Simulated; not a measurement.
Gas-phase electronic energies from the program, PBE0-D4/def2-TZVP geometries. CBS: MP2 limit from def2 TZ/QZ plus the TZ coupled-cluster correction, frozen cores. Functionals use def2-TZVPP. Each species was taken in one conformer, which may not be the lowest.

Consider the cleavage of the Al–Si bond: `CC[SiH2][AlH2]` + `O[SiH2]O` → `O[SiH2][O][AlH2]` + `CC[SiH3]`.

CCSD(T)/CBS gives -39.5 kcal/mol.

Q: Another level gave -38.8 kcal/mol. Which?
A. r2SCAN-D4/def2-TZVPP
B. B2PLYP/def2-TZVPP
C. PBE0/def2-TZVPP
D. CCSD/def2-TZVPP

A: A. r2SCAN-D4 -38.8, CCSD/def2-TZVPP -40.3, B2PLYP -41.4, PBE0 -35.4 kcal/mol.

Largest T1 diagnostic among the species: 0.012.

From PBE to PBE0 (25 % exact exchange), in def2-TZVPP and without D4, ΔE moves by −1.6 kcal/mol. In def2-TZVPP, CCSD(T) changes the Hartree–Fock value by +5.5 kcal/mol (the triples alone add +0.8 kcal/mol) and MP2 changes it by +3.2 kcal/mol.

CCSD(T)/CBS has its own doubt, a few kJ/mol and more with outer-core shells, so smaller differences from it don't rank the levels.

Wall-clock times of runs on species here (7 to 13 atoms): PBE0-D4/def2-TZVPP single point (4 runs), 0.9 to 3.5 s each; PBE0-D4/def2-TZVP vibrational analysis (3 runs), 27 s to 2.1 min each. They ran on 2 to 4 threads of Arm Neoverse V1 (where recorded). Some hosts were shared, and the program was a development build.
